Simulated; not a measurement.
Input:

```yaml
crystal:
  periodic: [false, false, false]
  atoms:
    - { symbol: B, position_ang: [0.014957, -0.19109, 0.243811] }
    - { symbol: Cl, position_ang: [0.216443, 0.808643, 1.808031] }
    - { symbol: H, position_ang: [0.937949, -0.058388, -0.520786] }
    - { symbol: F, position_ang: [-1.230031, -0.081048, -0.302666] }
    - { symbol: "N", position_ang: [0.066995, -1.754076, 0.777378] }
    - { symbol: H, position_ang: [-0.067135, -2.394212, 0.008656] }
    - { symbol: H, position_ang: [0.948937, -1.955882, 1.222287] }
    - { symbol: H, position_ang: [-0.668816, -1.902749, 1.452789] }
basis:
  gaussian: { orbitals: def2-SVP }
hamiltonian:
  xc: hf
neb:
  order_check: false
  images: 7
  f_tol: 0.05
  max_iterations: 60
  final_atoms:
    - { symbol: B, position_ang: [0.07234681, -0.65577258, -0.58072758] }
    - { symbol: Cl, position_ang: [-0.24354383, 0.12943993, 3.45526113] }
    - { symbol: H, position_ang: [0.99001902, 0.07761305, -0.80552868] }
    - { symbol: F, position_ang: [-1.09003965, -0.44226092, -1.17920034] }
    - { symbol: "N", position_ang: [0.18605083, -1.7246794, 0.31469863] }
    - { symbol: H, position_ang: [-0.5440022, -2.40016259, 0.4290535] }
    - { symbol: H, position_ang: [1.06453212, -2.00055833, 0.70240697] }
    - { symbol: H, position_ang: [-0.2160641, -0.51242115, 2.35353637] }
  initial_path:
    images:
      - { positions_ang: [[0.014957, -0.19109, 0.243811], [0.216443, 0.808643, 1.808031], [0.937949, -0.058388, -0.520786], [-1.230031, -0.081048, -0.302666], [0.066995, -1.754076, 0.777378], [-0.067135, -2.394212, 0.008656], [0.948937, -1.955882, 1.222287], [-0.668816, -1.902749, 1.452789]] }
      - { positions_ang: [[-0.0044088, -0.14804389, 0.17702648], [0.16234196, 0.61697124, 1.90226054], [0.94083972, -0.04023267, -0.55268156], [-1.22813885, -0.08379036, -0.38924295], [0.0794545, -1.7531406, 0.73380052], [-0.14500252, -2.43232371, 0.03380059], [0.89048897, -1.95344255, 1.28071337], [-0.476276, -1.73479945, 1.50382301]] }
      - { positions_ang: [[-0.02377459, -0.10499777, 0.11024196], [0.10824093, 0.42529948, 1.99649008], [0.94373045, -0.02207735, -0.58457713], [-1.2262467, -0.08653273, -0.4758199], [0.091914, -1.75220521, 0.69022305], [-0.22287004, -2.47043543, 0.05894518], [0.83204095, -1.9510031, 1.33913973], [-0.28373599, -1.5668499, 1.55485703]] }
      - { positions_ang: [[-0.04314039, -0.06195166, 0.04345744], [0.05413989, 0.23362772, 2.09071962], [0.94662117, -0.00392202, -0.61647269], [-1.22435455, -0.08927509, -0.56239686], [0.1043735, -1.75126981, 0.64664557], [-0.30073755, -2.50854714, 0.08408977], [0.77359292, -1.94856365, 1.3975661], [-0.09119599, -1.39890035, 1.60589104]] }
      - { positions_ang: [[-0.06250618, -0.01890555, -0.02332708], [3.885e-05, 0.04195596, 2.18494917], [0.9495119, 0.0142333, -0.64836826], [-1.2224624, -0.09201745, -0.64897381], [0.116833, -1.75033442, 0.6030681], [-0.37860507, -2.54665885, 0.10923437], [0.71514489, -1.94612419, 1.45599247], [0.10134401, -1.2309508, 1.65692505]] }
      - { positions_ang: [[-0.02879293, -0.17812231, -0.16267721], [-0.06085682, 0.06382695, 2.50252716], [0.95963868, 0.03007824, -0.68765836], [-1.18935671, -0.17957832, -0.78153044], [0.13413746, -1.74392066, 0.53097573], [-0.41995435, -2.51003479, 0.18918915], [0.8024917, -1.95973273, 1.26759609], [0.02199198, -1.05131838, 1.83107788]] }
      - { positions_ang: [[0.00492031, -0.33733907, -0.30202733], [-0.12175249, 0.08569795, 2.82010515], [0.96976546, 0.04592317, -0.72694847], [-1.15625103, -0.26713919, -0.91408707], [0.15144192, -1.73750691, 0.45888337], [-0.46130363, -2.47341072, 0.26914393], [0.88983851, -1.97334126, 1.07919972], [-0.05736004, -0.87168597, 2.00523071]] }
      - { positions_ang: [[0.03863356, -0.49655582, -0.44137746], [-0.18264816, 0.10756894, 3.13768314], [0.97989224, 0.06176811, -0.76623857], [-1.12314534, -0.35470005, -1.04664371], [0.16874638, -1.73109315, 0.386791], [-0.50265292, -2.43678666, 0.34909872], [0.97718531, -1.9869498, 0.89080334], [-0.13671207, -0.69205356, 2.17938354]] }
      - { positions_ang: [[0.07234681, -0.65577258, -0.58072758], [-0.24354383, 0.12943993, 3.45526113], [0.99001902, 0.07761305, -0.80552868], [-1.09003965, -0.44226092, -1.17920034], [0.18605083, -1.7246794, 0.31469863], [-0.5440022, -2.40016259, 0.4290535], [1.06453212, -2.00055833, 0.70240697], [-0.2160641, -0.51242115, 2.35353637]] }
```

Command:

```bash
$ dft run input.yaml --threads 1 --pin off --max-ram 2048MiB --backend cpu --events-out ev --progress --plain --runs-dir out
```

Hardware: 1 thread of Arm Neoverse V1, with other jobs on the host.

**Question.** Roughly how long does this run take, and how much memory?

**Answer.** 2.6 min, with a peak of 0.14 GiB, for 18 band iterations.
